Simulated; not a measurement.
One arrangement of a pair

The pair of C₂H₇N (SMILES CNC, atoms 1–10) and AlSi₂H₇O₃ (SMILES [SiH3]O[Al](O)O[SiH3], atoms 11–23), both closed shells, in one local arrangement (a lower one may exist), relaxed at PBE0-D4/def2-TZVP:

| atom | x (Å) | y (Å) | z (Å) |
| --- | --- | --- | --- |
| C1 | -0.6765 | -0.5576 | -1.3649 |
| N2 | 0.4329 | -0.1011 | -2.1381 |
| C3 | 0.1901 | 1.1533 | -2.8106 |
| H4 | -0.4102 | -1.4338 | -0.7727 |
| H5 | -1.5183 | -0.8336 | -2.0071 |
| H6 | -1.1180 | 0.2394 | -0.7022 |
| H7 | 1.2632 | -0.0388 | -1.5649 |
| H8 | -0.6124 | 1.0295 | -3.5432 |
| H9 | 1.0865 | 1.4637 | -3.3493 |
| H10 | -0.1038 | 1.9690 | -2.1280 |
| Si11 | 2.5827 | 1.2174 | 0.8558 |
| O12 | 1.0171 | 0.8387 | 0.9955 |
| Al13 | -0.5459 | 0.3262 | 1.3545 |
| O14 | -1.8018 | 1.4390 | 1.5594 |
| O15 | -0.7961 | -1.2497 | 1.8681 |
| Si16 | -1.4785 | -2.6282 | 2.3780 |
| H17 | 2.7702 | 2.6919 | 0.9081 |
| H18 | 3.0974 | 0.7300 | -0.4571 |
| H19 | 3.3870 | 0.5901 | 1.9373 |
| H20 | -1.6963 | 2.3710 | 1.3788 |
| H21 | -0.5750 | -3.3158 | 3.3382 |
| H22 | -2.7812 | -2.3694 | 3.0475 |
| H23 | -1.7132 | -3.5310 | 1.2171 |

Computed with an electronic-structure code (basis: def2-TZVPPD, with def2-QZVPPD for the basis limit); correlated methods freeze the cores. B3LYP uses VWN-RPA correlation. Extrapolation: Hartree–Fock as exp(−7.88 √X), correlation as X^−2.97. Interaction energies count from these two fragments, frozen as in the pair, with the counterpoise correction; negative means bound.

(1) What is the interaction energy by CCSD(T) at an estimated basis limit (MP2 extrapolated from triple and quadruple zeta, plus CCSD(T) − MP2 in triple zeta)? (An estimate is asked for; the value comes from the calculation.)

(2) Which atoms make the shortest contact between the fragments?

T1 diagnostic: at most 0.013.

Answers

(1) Computed: -6.13 kcal/mol. Hartree–Fock alone gives 0.75 kcal/mol at the basis limit, so without correlation the pair would not bind at this distance. It counts from the two fragments frozen as in the pair.

The same quantity by other methods in triple zeta, and each one's difference from that estimate:
```json
{"method": "PBE-D4", "E_int (kcal/mol)": "-7.90", "difference": "-1.77"}
{"method": "revPBE-D4", "E_int (kcal/mol)": "-7.72", "difference": "-1.59"}
{"method": "BLYP-D4", "E_int (kcal/mol)": "-7.00", "difference": "-0.87"}
{"method": "r2SCAN-D4", "E_int (kcal/mol)": "-7.96", "difference": "-1.83"}
{"method": "B97M-V", "E_int (kcal/mol)": "-7.22", "difference": "-1.09"}
{"method": "PBE0-D4", "E_int (kcal/mol)": "-7.63", "difference": "-1.50"}
{"method": "B3LYP-D4", "E_int (kcal/mol)": "-7.08", "difference": "-0.96"}
{"method": "HSE06-D4", "E_int (kcal/mol)": "-7.49", "difference": "-1.36"}
{"method": "wB97X-V", "E_int (kcal/mol)": "-6.53", "difference": "-0.40"}
{"method": "wB97M-V", "E_int (kcal/mol)": "-6.99", "difference": "-0.86"}
{"method": "B2PLYP", "E_int (kcal/mol)": "-2.95", "difference": "3.18"}
{"method": "HF", "E_int (kcal/mol)": "0.79", "difference": "6.92"}
{"method": "MP2", "E_int (kcal/mol)": "-4.94", "difference": "1.19"}
{"method": "CCSD", "E_int (kcal/mol)": "-4.31", "difference": "1.82"}
{"method": "CCSD(T)", "E_int (kcal/mol)": "-5.41", "difference": "0.71"}
```
Differences are method less estimate.

(2) H6 and Al13, 2.14 Å apart.

Energy to bend the free fragments (PBE0-D4 minima) into their shapes in the pair, CCSD(T)/def2-TZVPPD: C₂H₇N 0.92 kcal/mol; AlSi₂H₇O₃ 1.24 kcal/mol. This must be added to the interaction energy to get the binding energy from relaxed fragments.

Basis-set superposition shift (counterpoise-corrected less uncorrected): CCSD(T) 1.64; MP2 1.62; HF 0.24; PBE0-D4 0.28; wB97M-V 0.29 kcal/mol.

For scale, one of the runs: CCSD(T)/def2-TZVPPD, 613 basis functions, launched by `dft run in.yaml --threads 11 --pin off --events-out ev --progress --plain --max-ram 174080MiB --backend cuda --devices 0, --max-vram 75GiB`. The run took 52 s on 11 CPU threads of an AMD EPYC 7R13 and one NVIDIA H100 (shared host), with 1.8 GiB of host memory at its peak.
